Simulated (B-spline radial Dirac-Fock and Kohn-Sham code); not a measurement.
Magnetic form factor of the 4f shell of At²⁷⁺

System: At²⁷⁺, configuration [Kr] 4d10 4f12.

Level of theory: configuration-average Dirac-Fock orbitals; a radial finite-basis atomic code. ⟨j_K⟩ is the integral of the 4f radial density with the spherical Bessel function j_K(4πsr), s = sin θ/λ.

Hund's rules give S = 1, L = 5, J = 6 for 4f12, so g = 1.167, and the dipole approximation is F = ⟨j0⟩ + C₂⟨j2⟩ with C₂ = (2 − g)/g = 0.714.

```tsv
s (Å⁻¹)	⟨j0⟩	⟨j2⟩	⟨j4⟩	⟨j6⟩	F (dipole)
0	1.0000	0.0000	0.0000	0.0000	1.0000
0.05	0.9968	0.0013	0.0000	0.0000	0.9977
0.1	0.9874	0.0050	0.0000	0.0000	0.9910
0.15	0.9718	0.0112	0.0001	0.0000	0.9798
0.2	0.9505	0.0196	0.0002	0.0000	0.9645
0.25	0.9237	0.0300	0.0004	0.0000	0.9451
0.3	0.8920	0.0421	0.0008	0.0000	0.9221
0.35	0.8559	0.0557	0.0014	0.0000	0.8957
0.4	0.8162	0.0703	0.0023	0.0001	0.8664
0.45	0.7733	0.0857	0.0036	0.0001	0.8345
0.5	0.7281	0.1014	0.0052	0.0002	0.8005
0.6	0.6330	0.1326	0.0099	0.0005	0.7278
0.7	0.5363	0.1615	0.0164	0.0011	0.6516
0.8	0.4421	0.1859	0.0248	0.0021	0.5749
0.9	0.3542	0.2047	0.0347	0.0038	0.5004
1	0.2749	0.2172	0.0456	0.0061	0.4300
1.1	0.2056	0.2234	0.0571	0.0091	0.3651
1.2	0.1468	0.2237	0.0685	0.0129	0.3066
1.4	0.0595	0.2100	0.0888	0.0224	0.2095
1.6	0.0065	0.1837	0.1035	0.0334	0.1377
```

Radial moments of the shell: ⟨r²⟩ = 0.1724, ⟨r⁴⟩ = 0.05036, ⟨r⁶⟩ = 0.02251 in powers of bohr.

Values without a named source are computed, but for edge energies of neutral atoms, which are taken from tables.
